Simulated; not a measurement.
Relaxation path of H6O2Si3 (intended: SMILES O1[SiH2]O[SiH2][SiH2]1) (H10 moved onto Si2). Method: PBE0/def2-TZVP, restricted.

```xyz
11

O     -1.6814    -0.0756     0.1788
Si    -0.5488     1.2171     0.3834
O      1.0749     0.6517     0.5825
Si     1.2210    -0.6359    -0.5367
Si    -0.8798    -1.1902    -0.8444
H     -0.9288     1.9991     1.5687
H     -0.6118     2.1059    -0.7878
H      1.8249    -0.1577    -1.7892
H      1.9775    -1.7469     0.0588
H     -0.3152     0.3999     1.5828
H     -1.1325    -2.5675    -0.3967
```
Charge 0, spin multiplicity 1.

Energy above the end point at the optimiser's evaluations (trial steps that it rejected included):

(evaluation, kcal/mol): (1, 82.97); (3, 45.17); (4, 34.83); (6, 25.84); (8, 18.98); (9, 14.57); (11, 3.68); (13, 0.83); (14, 0.45); (16, 0.19); (18, 0.08); (20, 0.04); (21, 0.03); (23, 0.02); (25, 0.00); (26, 0.00); (28, 0.00); (30, 0.00); (31, 0.00); (33, 0.00)

Distances along the way (Å):

| evaluation | O1–Si2 | Si5–H10 | Si2–H10 |
|---|---|---|---|
| 1 | 1.73 | 2.96 | 1.47 |
| 7 | 1.98 | 3.28 | 1.53 |
| 13 | 3.26 | 3.90 | 1.48 |
| 20 | 3.69 | 4.11 | 1.48 |
| 26 | 3.59 | 3.99 | 1.48 |
| 33 | 3.59 | 4.00 | 1.48 |

Outcome: it rearranges, SMILES O=[SiH][SiH2]O[SiH3]; minimum (Cs). Another start of this set ends 62.7 kcal/mol lower at this level (the intended structure, SMILES O1[SiH2]O[SiH2][SiH2]1; C2v).
